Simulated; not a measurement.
The silver ion Ag4+, configuration [Ar] 3d10 4s2 4p5.75 4d7.25 (fractional occupations, a model configuration). Calculated with a radial shooting solver on a logarithmic mesh with Libxc functionals: Dirac Kohn-Sham, PBE, spin-unpolarised, spherical densities, finite nucleus; open shells fill j = l - 1/2 first; Fermi nuclear charge, rms radius 4.5454 fm.

Normalised radial functions P(r) = r R(r) (large component), r in bohr:

```
   r/bohr * 4p3/2 (the largest magnitude, 1.13, reaches the edge; | marks zero)
 0.002165                             *
 0.003309                             *
 0.005056                             *
 0.007726                             |*
  0.01181                             |*
   0.0179                             |  *
  0.02735                             |    *
  0.04179                             |       *
  0.06386                             |         *
  0.09758                             |       *
   0.1491                           * |
   0.2278                *            |
   0.3454                  *          |
   0.5278                             |         *
   0.8064                             |                          *
    1.232                             |                    *
    1.883                             |     *
    2.877                             |*
    4.397                             *
    6.665                             *
```

4p3/2: eigenvalue -112.62 eV, 2 radial nodes at r = 0.141, 0.447 bohr, <r> = 0.985 bohr, 90 % of the charge inside 1.45 bohr.

Timing: the run behind this took 0.18 s of wall time on one thread (processor not recorded).
